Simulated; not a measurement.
The same carbene extrusion along the group O, S, Se, Te.

Computed with an electronic-structure code on PBE0-D4/def2-TZVP structures; ΔE is electronic, products minus reactants. CCSD(T)/CBS adds triple-zeta CCSD(T) − MP2 to the extrapolated MP2 energy (def2 sets, frozen cores). This one scheme is used for every species. Functionals use def2-TZVPP. Triplets are unrestricted, without spin–orbit coupling. def2 core potentials past Kr. For Se, Te outer-core shells are correlated without core-valence functions, which leaves a few kJ/mol of doubt a bond. Scalar relativity is left out up to krypton. Each species was taken in one conformer, which may not be the lowest.

```csv
reaction,B2PLYP (kcal/mol),LDA (SPW92) (kcal/mol),CCSD(T)/CBS(def2) (kcal/mol)
`CCOC` → `[CH2]` (triplet) + ethanol,93.6,113.3,94.8
`CCSC` → `[CH2]` (triplet) + `CCS`,100.5,120.2,103.1
`CC[Se]C` → `[CH2]` (triplet) + `CC[SeH]`,101.6,119.6,104.0
`CC[Te]C` → `[CH2]` (triplet) + `CC[TeH]`,103.7,121.2,106.9
```

Largest T1 diagnostic: 0.011, for `[CH2]` (triplet).

Wall times of runs on species here: PBE0-D4/def2-TZVP vibrational analysis (9 runs), 1.9 s to 5.2 min each. They ran on 2 to 4 threads of various AMD EPYC, Arm Neoverse and Intel Xeon processors (where recorded). Some shared hosts; development build.
